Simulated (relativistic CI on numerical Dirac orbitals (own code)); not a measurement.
One change at a time: Ds LXXV

Base calculation: Dirac-Coulomb-Breit CI, KLI orbitals optimised for each configuration, model QED, unscaled Slater integrals.

CI space (outside the closed core [Ar] 3d10): 4s²4p⁶, 4s²4p⁵4d, 4s²4p⁵4f, 4s4p⁶4d, 4s4p⁶4f, 4s²4p⁵5s, 4p⁶4d², 4p⁵4d³, 4p⁵4d²4f, 4p⁵4d²5s, 4p⁶4f², 4p⁵4d4f², 4p⁵4f³, 4p⁵4f²5s. Double excitations out of closed p, d and f shells are left out; levels of such configurations are missing from the list, as are those of other unlisted configurations, and high levels can miss mixing partners.

The lowest level and the first level of each name with at least 55 % of one term (blank where a level has no safe partner in the second run):

```tsv
Level	Base (eV)	Shift (eV)
4s²4p⁶ ¹S0	0.00	0.00
4s²4p⁵4d ³P°0	283.48	+1.13
4s²4p⁵4d ³P°1	294.57	+1.41
4s²4p⁵4d ³F°4	441.22	+4.06
4s²4p⁵4d ³D°3	454.94	+3.76
4s²4p⁵4d ¹P°1	486.12	+3.71
4s²4p⁵4f ³D1	781.13	+4.87
4s²4p⁵4f ³G5	834.49	+6.99
4s²4p⁵4f ³F4	846.52	+6.68
4s²4p⁵4f ¹D2	846.98	+6.45
4s²4p⁵4d ³F°2	1127.10	+9.77
4s4p⁶4d ³D1	1364.30	+3.82
4s4p⁶4d ³D2	1370.86	+4.06
4s4p⁶4d ³D3	1513.00	+6.47
4s4p⁶4d ¹D2	1527.56	+6.16
4s²4p⁵4f ³G3	1623.07	+13.47
4s4p⁶4f ³F°2	1859.40	+7.50
4s4p⁶4f ³F°3	1863.01	+7.74
4s²4p⁵5s ³P°2	1866.08	+3.23
4s²4p⁵5s ¹P°1	1870.13	+3.35
4s4p⁶4f ³F°4	1907.18	+9.27
4s4p⁶4f ¹F°3	1914.36	+9.02
```

At this charge energies of transitions that change n are usually good to better than 1 %, and those within a shell (Δn = 0) to a few per cent.

Problem. One thing was changed in a second run, which moved the levels as shown. Which?
A. P86 correlation estimate
B. QED terms removed
C. configuration mixing switched off
D. Breit term removed

Solution. D. Breit term removed. The Breit term mainly narrows fine-structure intervals, so removing it widens them.

LS names give the leading component of a level, which can be under half, so a name can repeat, a term be missing and a line seem to break the LS rules.

Time and hardware: of two timed runs behind this, the shorter took 0.88 s of wall time and the longer 1.3 s, on one thread of Arm Neoverse V1. The hosts were shared with other jobs.
